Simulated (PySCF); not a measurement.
Chlorodimethylsilane, C₂H₇ClSi.
Atom-mapped SMILES: `[CH3:1][SiH:2]([CH3:3])[Cl:4]` (hydrogens: H5, H6, H7 on C1; H8 on Si2; H9, H10, H11 on C3)

Theory: MP2 and CCSD/aug-cc-pVDZ in PySCF, restricted Hartree–Fock reference, frozen core, non-relativistic, gas phase, PBE0-D3(BJ)/def2-SVP geometry.

E(HF) = -828.33304 Eh.

Q: How large is the problem?

A: 163 basis functions and 50 electrons; 12 orbitals frozen, which leaves o = 13 correlated occupied and v = 138 virtual orbitals. That is o·v = 1794 singles and o·v(o·v + 1)/2 = 1610115 distinct closed-shell doubles amplitudes before symmetry; the costliest CCSD step grows as o²v⁴ = 6.1 × 10^10.

Q: What are the MP2 and CCSD correlation energies?

A: MP2 -0.5578 Eh and CCSD -0.6158 Eh, which gives totals of -828.89081 and -828.94888 Eh. That is 0.645 eV for each correlated electron at CCSD (1617 kJ/mol in all, 0.074 % of the total energy); MP2 gives 90.6 % of the CCSD value.

Q: What is the T1 diagnostic?

A: 0.0092, below the customary warning level of 0.02. It is the norm of the spatial-orbital singles amplitudes over the root of the number of correlated electrons, so the norm is 0.047.

Q: How does correlation change the dipole moment?

A: HF gives 2.35 D and CCSD (unrelaxed density) 2.18 D, a change of -0.17 D.

No triples correction and no basis-set extrapolation were made.

Timing: the PySCF run behind this (11 atoms in its input) took 4.6 min of wall time on one thread of Arm Neoverse V1, with a peak memory of 2.9 GiB. The host was shared, so the time is rough.
